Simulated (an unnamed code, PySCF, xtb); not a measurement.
Breaking the Si2–Cl1 bond in Cl2H2Si (SMILES Cl[SiH2]Cl) (multiplicity 1 held, fragments rigid). Energies count from the point at 2.052 Å.
Geometry at that point (charge 0, multiplicity 1):
```xyz
5

Cl    -1.676     0.434    -0.004
Si    -0.011    -0.766     0.024
Cl     1.688     0.383    -0.022
H     -0.017    -1.541     1.273
H     -0.031    -1.617    -1.175
```

```
level                                      energy at R = 6.567 Å (kJ/mol)  cost
-----------------------------------------  ------------------------------  ----
GFN2-xTB                                                            381.4     -
R-HF/6-31G*                                                         710.0     -
R-HF/cc-pV(T+d)Z                                                    722.2     -
U-HF/cc-pV(T+d)Z                                                    355.1     -
R-PBE/cc-pV(T+d)Z                                                   482.5    ×1
U-PBE/cc-pV(T+d)Z                                                   433.2     -
R-r2SCAN/cc-pV(T+d)Z                                                523.7    ×5
U-r2SCAN/cc-pV(T+d)Z                                                447.5     -
R-B3LYP/cc-pV(T+d)Z                                                 525.3  ×0.6
U-B3LYP/cc-pV(T+d)Z                                                 435.9     -
R-wB97X-V/cc-pV(T+d)Z                                               684.0    ×2
U-wB97X-V/cc-pV(T+d)Z                                               472.4     -
R-MP2/6-31G*                                                        531.8     -
R-MP2/cc-pV(T+d)Z                                                   580.5     -
U-MP2/cc-pV(T+d)Z                                                   477.9     -
R-SCS-MP2/cc-pV(T+d)Z                                               552.9     -
U-SCS-MP2/cc-pV(T+d)Z                                               466.9     -
U-CCSD/cc-pV(T+d)Z                                                  445.8     -
R-CCSD(T)/cc-pV(T+d)Z                                                18.6    ×3
U-CCSD(T)/cc-pV(T+d)Z                                               455.3     -
CASSCF(6,4)/cc-pV(T+d)Z                                             405.1     -
SC-NEVPT2 on CASSCF(6,4)/cc-pV(T+d)Z                                455.9     -
FIC-NEVPT4(SD) on CASSCF(6,4)/cc-pV(T+d)Z                           452.2     -
FIC-MRCISD on CASSCF(6,4)/cc-pV(T+d)Z                               446.4     -
FIC-MRCISD+Q on CASSCF(6,4)/cc-pV(T+d)Z                             452.9     -
```

The rows run from 18.6 (R-CCSD(T)/cc-pV(T+d)Z) to 722.2 kJ/mol (R-HF/cc-pV(T+d)Z). The R-CCSD(T) value is a failure of the method and not the bond's true energy: on a closed-shell reference at this length (T1 = 0.16) the perturbative triples overshoot and the curve turns over. In cc-pV(T+d)Z the value moves U-HF 355.1, U-MP2 477.9, U-CCSD 445.8, U-CCSD(T) 455.3, a shift of 100.3 from U-HF to U-CCSD(T). The 4 U-functionals in cc-pV(T+d)Z without D3 or D4 span 39.2, from U-PBE to U-wB97X-V.

Restricted levels (R-, RO-) in cc, def2 and unpolarised 6-31G sets keep to the state of the molecule at rest. U- levels take the lowest unrestricted solution at each point, which mixes spins at long bonds. Active spaces are followed from a long bond inwards. Curves can end on different states.

Correlated levels freeze the cores. Rows in 6-31G* carry no dispersion term and start afresh at each structure (6-31G* with six Cartesian d functions). MP2/6-31G* freezes PySCF's default core.

Doubts at one or more of the structures used: a restricted determinant that unrestricted orbitals would lower (R-HF/6-31G*, R-HF/cc-pV(T+d)Z, R-PBE/cc-pV(T+d)Z, R-r2SCAN/cc-pV(T+d)Z, R-B3LYP/cc-pV(T+d)Z, R-wB97X-V/cc-pV(T+d)Z, R-MP2/6-31G*, R-MP2/cc-pV(T+d)Z, R-SCS-MP2/cc-pV(T+d)Z, R-CCSD(T)/cc-pV(T+d)Z); a spin-contaminated determinant (U-HF/cc-pV(T+d)Z, U-PBE/cc-pV(T+d)Z, U-r2SCAN/cc-pV(T+d)Z, U-B3LYP/cc-pV(T+d)Z, U-wB97X-V/cc-pV(T+d)Z, U-MP2/cc-pV(T+d)Z, U-SCS-MP2/cc-pV(T+d)Z, U-CCSD/cc-pV(T+d)Z, U-CCSD(T)/cc-pV(T+d)Z); other coupled-cluster roots lie near (R-CCSD(T)/cc-pV(T+d)Z); T1 above 0.05 (R-CCSD(T)/cc-pV(T+d)Z); active orbitals that take no part (CASSCF(6,4)/cc-pV(T+d)Z, SC-NEVPT2 on CASSCF(6,4)/cc-pV(T+d)Z, FIC-NEVPT4(SD) on CASSCF(6,4)/cc-pV(T+d)Z, FIC-MRCISD on CASSCF(6,4)/cc-pV(T+d)Z, FIC-MRCISD+Q on CASSCF(6,4)/cc-pV(T+d)Z).

Codes used: the unnamed code with Gaussian orbitals; PySCF for 6-31G* rows; xtb for the GFN methods. Each number belongs to the level named beside it. The GFN methods have no spin term and hold the electronic entropy of 300 K.

Costs are rough ratios of core time to R-PBE/cc-pV(T+d)Z (about 9 s over the structures, on one shared machine); a dash marks a level with no comparable run of its own.
